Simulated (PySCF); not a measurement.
The scaffold silaethenyl-X carries different groups X. All species are isolated molecules in the gas phase. One relaxed conformer stands for each flexible species; it need not be the lowest. Strings in code marks are SMILES.

The four lowest singlet excitations (Tamm–Dancoff). Level of theory: PySCF with ωB97X-D3(BJ)/def2-TZVP // PBE0-D3(BJ)/def2-TZVP. Excitations are Tamm–Dancoff values on a coarser integration grid. The basis has no diffuse functions, so Rydberg states are missing or too high.

```
state  energy (eV)  wavelength (nm)  oscillator strength
-----  -----------  ---------------  -------------------
S1            5.48              226                0.015
S2            5.77              215                0.331
S3            6.11              203                0.055
S4            6.77              183                0.004
```

Problem. Say which member gives these states.
A. `C=[SiH][GeH3]`
B. `C=[SiH]N`
C. `B[SiH]=C`
D. `C=[SiH]C1CC1` (C–Si–C–C torsion 0°)

Solution. B, `C=[SiH]N`
